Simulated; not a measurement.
A set of 12 reactions (ligand exchange), with CCSD(T)/CBS values in kJ/mol:

```tsv
reaction	ΔE
`[SiH3]B[SiH2][SiH3]` + `NCS` → `[SiH3]NCS` + `[SiH3]B[SiH3]`	-35.2
`B[Si]1(O)CN1` + `C=C(O)[SiH3]` → `BOC(=C)[SiH3]` + `O[SiH]1CN1`	-169.9
`[OH][Ti]([F])([F])[SeH]` + `O=C/C=C\O` → `[OH][Ti-]1([F])([F])[O]C=CC=[O+]1` + H₂Se	-69.4
`F[SiH2][SiH]1C[SiH2]1` + H₂Te → `F[SiH2][TeH]` + `C1[SiH2][SiH2]1`	-54.3
`[SiH3]OB(Cl)Cl` + `[NH2][GaH][SiH3]` → `[SiH3][NH][GaH][SiH3]` + `OB(Cl)Cl`	33.9
`BC([SiH3])[SiH2]F` + `C1[SiH2][AsH]1` → `[SiH3][As]1C[SiH2]1` + `BC[SiH2]F`	-23.4
`O[CH2][SnH2][Cl]` + HBr → `[Cl][SnH2][Br]` + CH₃OH	-132.4
`BN(C)C=C` + `OCO[SiH3]` → `BOCO[SiH3]` + `C=CNC`	15.2
`BC([SiH3])[SiH2]F` + `OC(F)Cl` → `BOC(F)Cl` + `F[SiH2]C[SiH3]`	-92.9
`[CH3][SnH]([CH3])[SiH3]` + `NCS` → `NCS[SiH3]` + `[CH3][SnH2][CH3]`	-24.6
`O[SiH2]O[SiH2]F` + `BNC` → `BN(C)[SiH2]F` + `O[SiH2]O`	73.5
`[CH3][Al]([F])[F]` + `N[SiH3]` → `[CH3][Al]([F])[NH][SiH3]` + H–F	78.9
```

Gas-phase electronic energies from the program, PBE0-D4/def2-TZVP geometries. CCSD(T)/CBS adds triple-zeta CCSD(T) − MP2 to the extrapolated MP2 energy (def2 sets, frozen cores). This one scheme is used for every species. DFT in def2-TZVPP. B3LYP here is the variant with VWN-RPA as its local correlation; programs differ in this. def2 core potentials past Kr. For As, Br, Ga, Se, Sn, Te, Ti outer-core shells are correlated without core-valence functions, which leaves a few kJ/mol of doubt a bond. Scalar relativity is left out up to krypton. Each species was taken in one conformer, which may not be the lowest.

(1) Give the mean, mean absolute and largest difference (level minus CCSD(T)/CBS, kJ/mol) for: PBE-D4, PBE0-D4, B3LYP-D4, ωB97X-V, ωB97M-V, r2SCAN, PBE0, B3LYP, HF/def2-TZVPP, MP2/def2-TZVPP, CCSD(T)/def2-TZVPP, MP2/def2-QZVPP, HF/CBS(def2), CCSD/CBS(def2). (Best estimate.)

The largest T1 diagnostic in the set is 0.023, for `[OH][Ti-]1([F])([F])[O]C=CC=[O+]1` (customary mark 0.02).

CCSD(T)/CBS is a level of theory with its own doubt, and the functionals carry their triple-zeta basis error, so these figures describe this set and don't rank the functionals.

## Answers

(1) The calculation gave: 
```csv
level,mean,mean absolute,largest
PBE-D4,5.8,8.8,23.8
PBE0-D4,3.3,5.7,14.9
B3LYP-D4,0.2,3.3,-8.1
ωB97X-V,0.2,2.4,-7.6
ωB97M-V,-0.5,2.5,-5.4
r2SCAN,2.2,4.5,8.9
PBE0,3.7,6.2,20.1
B3LYP,1.1,6.0,14.1
HF/def2-TZVPP,-7.6,14.5,-27.2
MP2/def2-TZVPP,-0.6,4.5,17.3
CCSD(T)/def2-TZVPP,0.5,2.2,8.1
MP2/def2-QZVPP,-0.9,4.2,17.0
HF/CBS(def2),-7.5,15.5,-27.3
CCSD/CBS(def2),-0.9,2.2,-6.8
```

Wall-clock times of runs on species here (2 to 14 atoms): PBE-D4/def2-TZVPP single point (46 runs), 0.2 to 5.5 s each on 2 to 4 threads, plus one NVIDIA H100 GPU for 2 of the runs; CCSD(T)/def2-QZVPP single point (7 runs), 0.75 to 87 s each on 2 to 4 threads, plus one NVIDIA H100 GPU for one of the runs; MP2/def2-QZVPP single point (39 runs), 3.5 to 43 s each on 2 to 4 threads, plus one NVIDIA H100 GPU for 3 of the runs; PBE0-D4/def2-TZVP vibrational analysis (35 runs), 1.2 s to 3.2 min each on 2 to 4 threads, plus one NVIDIA H100 GPU for one of the runs. They ran on various AMD EPYC, Arm Neoverse and Intel Xeon processors (where recorded). Some hosts and some GPUs were shared, and the program was a development build.
